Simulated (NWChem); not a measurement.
# bifluoride (HF$_{2}$ anion); SMILES of its parts F.[F-]

```xyz
3

F      0.0000     0.0000    -1.1503
H      0.0000     0.0000     0.0000
F      0.0000     0.0000     1.1503
```
Atoms are numbered in this order, from 1.

Sets without diffuse functions describe the anion's extra electron poorly. Coordinates come from a B3LYP/def2-SVPD optimisation. B3LYP is NWChem's, with the RPA form of VWN correlation.

Problem. Split the isotropic spin-spin couplings (Hz) from B3LYP/pcJ-1 (NWChem) into Fermi-contact, spin-dipolar, paramagnetic and diamagnetic spin-orbit terms, for the pairs 2–3, 1–3.

Solution. 
| pair | FC | SD | PSO | DSO | total |
|---|---|---|---|---|---|
| 1H(2)–19F(3) | -5.53 | -10.92 | 36.12 | 3.93 | 23.60 |
| 19F(1)–19F(3) | 106.29 | 56.97 | -171.35 | -0.46 | -8.55 |
